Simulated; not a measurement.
All-electron atom: Te46+ in [He] 2s2 3d2 (not the ground configuration).

Calculated with a radial shooting solver on a logarithmic mesh with Libxc functionals: Dirac Kohn-Sham, BLYP, spin-unpolarised, spherical densities, point nucleus; open shells are shared between the two j in proportion to 2j + 1.

Energy parts (hartree):
total: -3688.44241
kinetic: 3978.98701
electron-nucleus: -7796.97320
Hartree: 180.14629
exchange-correlation: -50.60251

Orbitals (lengths in bohr, moments of r in powers of bohr; <r^-3> diverges for s and p1/2; r(90%) holds 90 % of the orbital's charge):
| orbital | occ. | eigenvalue (hartree) | <r^2> | <r^-3> | r(90%) | <r> |
|---|---|---|---|---|---|---|
| 1s1/2 | 2 | -1324.882 | 0.001037 | - | 0.0497 | 0.02768 |
| 2s1/2 | 2 | -311.9767 | 0.01504 | - | 0.174 | 0.1130 |
| 3d3/2 | 0.8 | -124.7847 | 0.05272 | 314.0 | 0.325 | 0.2142 |
| 3d5/2 | 1.2 | -123.8399 | 0.05384 | 289.4 | 0.327 | 0.2167 |

The highest occupied level is 3d5/2 at -3369.9 eV. Summed over all electrons, <r^2> = 0.1389 bohr^2, which gives a Langevin (diamagnetic) susceptibility term of -0.11 x 10^-6 cm^3/mol.

Cost: the run behind this took 0.06 s of wall time on one thread (processor not recorded).
